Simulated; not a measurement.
Reactions of C2H8B2O (`BCC(B)O`).

Gas-phase electronic energies from the program, PBE0-D4/def2-TZVP geometries. CCSD(T)/CBS adds triple-zeta CCSD(T) − MP2 to the extrapolated MP2 energy (def2 sets, frozen cores). This one scheme is used for every species, atoms too. No spin–orbit coupling; open shells (•) take unrestricted orbitals. Spin–orbit coupling would lower the free atoms: a little for B, C, O. Bonds to Se are less sure, by a few kJ/mol each and by 10 to 20 or more in all where they break to atoms, as the def2 sets lack core-valence functions. Scalar relativity is left out up to krypton. Each species was taken in one conformer, which may not be the lowest. Close contacts that the SMILES don't draw, and that count in the energies: O···B 1.67 Å in `BC(O)CC`; O···B 1.70 Å in `BC(O)OBCl`.

(1) Order these by ΔE at CCSD(T)/CBS, lowest first. (Best estimate.)
A. `BCC(B)O` → 2 B• + 2 C• + 8 H• + O•
B. `BCC(B)O` + CH₄ → `BC(O)CC` + BH₃
C. `BCC(B)O` + `[SiH3][SiH2]N[SiH2]Cl` → `BN([SiH2][SiH3])[SiH2]Cl` + `BCCO`
D. `BCC(B)O` + `OBCl` → `BC(O)OBCl` + `BC`
E. `BCC(B)O` + `CC[SeH]` → `B[Se]CC` + `BCCO`
F. `BCC(B)O` + CH₄ → `BCC(B)C` + H₂O
G. `BCC(B)O` + `N[SiH]1CN1` → `BN[SiH]1CN1` + `BCCO`
H. `BCC(B)O` + `C=C[SiH3]` → `B/C=C/[SiH3]` + `BCCO`

Largest T1 diagnostic: 0.014, for B•.

## Answers

(1) G (-34.1 kcal/mol), C (-30.7 kcal/mol), E (-25.7 kcal/mol), F (-14.4 kcal/mol), H (-6.2 kcal/mol), D (+7.4 kcal/mol), B (+9.7 kcal/mol), A (+1145.0 kcal/mol).

Wall-clock times of runs on species here (3 to 15 atoms): PBE0-D4/def2-TZVP relaxation (18 runs), 0.8 s to 1.9 min each on 2 to 4 threads, plus one NVIDIA H100 GPU for one of the runs; PBE0-D4/def2-TZVP vibrational analysis (12 runs), 0.8 s to 6.3 min each on 2 to 4 threads. They ran on various AMD EPYC, Arm Neoverse and Intel Xeon processors (where recorded). Some hosts and some GPUs were shared with other jobs. The program was a development build.
